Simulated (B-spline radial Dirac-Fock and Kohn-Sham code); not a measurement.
Calculated with a radial B-spline solver, using relaxed Dirac-Fock hole states (ΔSCF) with Breit and QED corrections and a finite nucleus. Free atoms and ions in their tabulated ground configurations, energies from the vacuum level.

Question: Order these levels by binding energy, lowest first.
A. Am⁷⁺ 3d3/2
B. Pm 2p1/2
C. Bh⁶⁺ 3p1/2
D. Md³⁺ 3d3/2
E. Ds 3d3/2
F. Th⁺ 3p3/2

Answer: F (4070.7 eV), A (4210.7 eV), D (4929.7 eV), E (6285.3 eV), B (7017.8 eV), C (8605.4 eV).

Question: Order these levels by binding energy, lowest first.
A. Pt 3s
B. Ac⁶⁺ 3p3/2
C. Sm²⁺ 2p3/2
D. Ce⁵⁺ 2p3/2
E. Po²⁺ 3s
F. Ca²⁺ 1s

Answer: A (3312.1 eV), B (3997.3 eV), F (4064.8 eV), E (4188.9 eV), D (5798.8 eV), C (6734.6 eV).

Question: Order these levels by binding energy, lowest first.
A. Te⁺ 2p3/2
B. At 3p1/2
C. La²⁺ 2p3/2
D. Mn⁺ 1s
E. Bk⁵⁺ 3d3/2
F. Tl 3p1/2

Answer: F (3427.0 eV), B (4008.6 eV), A (4361.6 eV), E (4430.9 eV), C (5510.6 eV), D (6559.8 eV).

Question: Order these levels by binding energy, lowest first.
A. Pd⁷⁺ 3s
B. Bi³⁺ 4d3/2
C. Md⁵⁺ 4f5/2
D. Po⁷⁺ 4d3/2
E. Sr⁷⁺ 3p1/2
F. Ra⁶⁺ 4d5/2

Answer: E (401.3 eV), B (506.1 eV), D (602.0 eV), F (684.5 eV), C (697.7 eV), A (810.3 eV).

Question: Order these levels by binding energy, lowest first.
A. Hs³⁺ 4d5/2
B. Fe⁶⁺ 2s
C. Gd⁷⁺ 3p3/2
D. Pa 4p1/2
E. Kr⁶⁺ 2p1/2
F. Ds⁵⁺ 4p3/2

Answer: B (990.5 eV), D (1234.1 eV), A (1381.7 eV), C (1667.0 eV), E (1832.0 eV), F (1991.7 eV).
